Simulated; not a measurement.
Reactions of `C=N[SiH](N)Cl`.

Computed with an electronic-structure code on PBE0-D4/def2-TZVP structures; ΔE is electronic, products minus reactants. CCSD(T)/CBS is the MP2 limit (def2-TZVPP, def2-QZVPP) plus CCSD(T) − MP2 in def2-TZVPP, frozen cores. This one scheme is used for every species. Functionals use def2-TZVPP. B3LYP here is the variant with VWN-RPA as its local correlation; programs differ in this. For Br, Ga outer-core shells are correlated without core-valence functions, which leaves a few kJ/mol of doubt a bond. Scalar relativity is left out up to krypton. One conformer a species, not always the lowest. Close contacts that the SMILES don't draw, and that count in the energies: Cl···B 2.18 Å in `B[SiH](N)Cl`.

```json
{"reaction": "`C=N[SiH](N)Cl` + H₂O → `N[SiH](O)Cl` + `C=N`", "CCSD(T)/CBS(def2) (kJ/mol)": "-58"}
{"reaction": "`C=N[SiH](N)Cl` + SiH₄ → `C=N[SiH](N)[SiH3]` + HCl", "CCSD(T)/CBS(def2) (kJ/mol)": "122"}
{"reaction": "`C=N[SiH](N)Cl` → `N=C(N)[SiH2]Cl`", "CCSD(T)/CBS(def2) (kJ/mol)": "125"}
{"reaction": "`C=N[SiH](N)Cl` + H₂O → `C=N[SiH](N)O` + HCl", "CCSD(T)/CBS(def2) (kJ/mol)": "?"}
{"reaction": "`C=N[SiH](N)Cl` + `[SiH3][BH][GaH2]` → `C=N[SiH2]Cl` + `[NH2][GaH][BH][SiH3]`", "CCSD(T)/CBS(def2) (kJ/mol)": "9"}
{"reaction": "`C=N[SiH](N)Cl` + `B[SiH2]Br` → `B[SiH](N)Cl` + `C=N[SiH2]Br`", "CCSD(T)/CBS(def2) (kJ/mol)": "20"}
{"reaction": "`C=N[SiH](N)Cl` + `B[Si](C)(F)[SiH3]` → `C=N[SiH]([SiH3])Cl` + `B[Si](C)(N)F`", "CCSD(T)/CBS(def2) (kJ/mol)": "?"}
{"reaction": "`C=N[SiH](N)Cl` + `N[SiH](N)F` → `N[Si@H](F)N[Si@@H](N)Cl` + `C=N`", "CCSD(T)/CBS(def2) (kJ/mol)": "-25"}
{"reaction": "`C=N[SiH](N)Cl` + NH₃ → `N[SiH](N)Cl` + `C=N`", "CCSD(T)/CBS(def2) (kJ/mol)": "-18"}
{"reaction": "`C=N[SiH](N)Cl` + H₂ → `C=N[SiH2]N` + HCl", "CCSD(T)/CBS(def2) (kJ/mol)": "?"}
```

Question: Fill in the missing values. (Estimate.)

Answer: the program gave: `C=N[SiH](N)Cl` + H₂O → `C=N[SiH](N)O` + HCl: +3.4 kJ/mol; `C=N[SiH](N)Cl` + `B[Si](C)(F)[SiH3]` → `C=N[SiH]([SiH3])Cl` + `B[Si](C)(N)F`: -9.4 kJ/mol; `C=N[SiH](N)Cl` + H₂ → `C=N[SiH2]N` + HCl: +96.9 kJ/mol.

Largest T1 diagnostic: 0.015, for `[NH2][GaH][BH][SiH3]`.

Wall-clock times of runs on species here (2 to 14 atoms): PBE0-D4/def2-TZVPP single point (24 runs), 0.05 to 8.1 s each on 2 to 4 threads, plus one NVIDIA H100 GPU for one of the runs; MP2/def2-QZVPP single point (18 runs), 9 to 34 s each on 2 to 4 threads, plus one NVIDIA H100 GPU for one of the runs; PBE0-D4/def2-TZVP relaxation (24 runs), 0.15 to 77 s each on 2 to 4 threads, plus one NVIDIA H100 GPU for one of the runs; PBE0-D4/def2-TZVP vibrational analysis (17 runs), 0.15 s to 2.5 min each on 2 to 4 threads. They ran on various AMD EPYC, Arm Neoverse and Intel Xeon processors (where recorded). Some hosts and some GPUs were shared, and the program was a development build.
